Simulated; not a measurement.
Reactions of CH7BGeOSi, SMILES `CB1O[SiH]1[GeH3]`.

Computed with an electronic-structure code on PBE0-D4/def2-TZVP structures; ΔE is electronic, products minus reactants. CCSD(T)/CBS adds triple-zeta CCSD(T) − MP2 to the extrapolated MP2 energy (def2 sets, frozen cores). This one scheme is used for every species. For Ge outer-core shells are correlated without core-valence functions, which leaves a few kJ/mol of doubt a bond. Scalar relativity is left out up to krypton. One conformer a species, not always the lowest.

(1) Order these by ΔE at CCSD(T)/CBS, lowest first. (Estimate.)
A. `CB1O[SiH]1[GeH3]` → `OB1C[SiH]1[GeH3]`
B. `CB1O[SiH]1[GeH3]` + `OCS` → `OC[S][GeH3]` + `CB1O[SiH2]1`
C. `CB1O[SiH]1[GeH3]` + `[OH][GeH2][F]` → `[F][GeH2][O][GeH3]` + `CB1O[SiH2]1`
D. `CB1O[SiH]1[GeH3]` + H₂ → `CB1O[SiH2]1` + GeH₄

Largest T1 diagnostic: 0.015, for `CB1O[SiH2]1`.

## Answers

(1) B (-0.30 eV), C (-0.12 eV), D (+0.02 eV), A (+1.04 eV).

Wall-clock times of runs on species here: PBE0-D4/def2-TZVP vibrational analysis (5 runs), 0.15 to 90 s each. They ran on 2 threads of various AMD EPYC, Arm Neoverse and Intel Xeon processors (where recorded). Some shared hosts; development build.
